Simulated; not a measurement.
Values are calculated unless marked as measured or tabulated.
Question: Hs VIII, 101 electrons, occupied as [Rn] 5f14 6d1. Code: a radial shooting solver on a logarithmic mesh with Libxc functionals. Model: scalar-relativistic Kohn-Sham, SCAN, spin-polarised, spherical densities, finite nucleus; open shells are filled with parallel spins first (spin-orbit coupling, left out, can overturn this in heavy ions); meta-GGA in the generalised Kohn-Sham scheme; Fermi nuclear charge, rms radius 5.97 fm (estimated from 0.836 A^(1/3) + 0.57 fm). Some entries of the table are withheld. Estimate them.

orbital,occ.,eigenvalue (eV),<r^2> (bohr^2)
1s down,1,-174384.3,0.0001598
1s up,1,-174384.3,0.0001598
2s up,1,-34985.85,0.002332
2s down,1,-34985.82,0.002332
2p up,3,-26971.16,0.002340
2p down,3,-26971.12,0.002340
3s up,1,-9359.277,0.01509
3s down,1,-9359.266,0.01509
3p up,3,-7203.298,0.01763
3p down,3,-7203.283,0.01763
3d up,5,-5786.008,0.01499
3d down,5,-5785.979,0.01499
4s up,1,-2686.163,0.06766
4s down,1,-2686.114,0.06766
4p up,3,-1986.175,0.08378
4p down,3,-1986.141,0.08378
4d up,5,-1443.797,0.09048
4d down,5,-1443.754,0.09048
4f up,7,-926.0979,0.08293
4f down,7,-926.0518,0.08293
5s up,1,-733.4359,0.2664
5s down,1,-733.2916,0.2665
5p up,3,-504.3507,0.3508
5p down,3,-504.2621,0.3509
5d up,5,(1),0.4564
5d down,5,(2),0.4563
6s up,1,(3),1.157
6s down,1,(4),1.153
6p up,3,-133.1482,1.730
6p down,3,-132.3803,1.718
5f up,7,-131.9033,0.7298
5f down,7,-131.7198,0.7261
6d up,1,-84.2111,2.811

Answer: 
(1) 5d up eigenvalue (eV): -310.1614
(2) 5d down eigenvalue (eV): -310.1011
(3) 6s up eigenvalue (eV): -191.8149
(4) 6s down eigenvalue (eV): -191.4147

The calculation behind this took 0.43 s on one thread (processor not recorded).
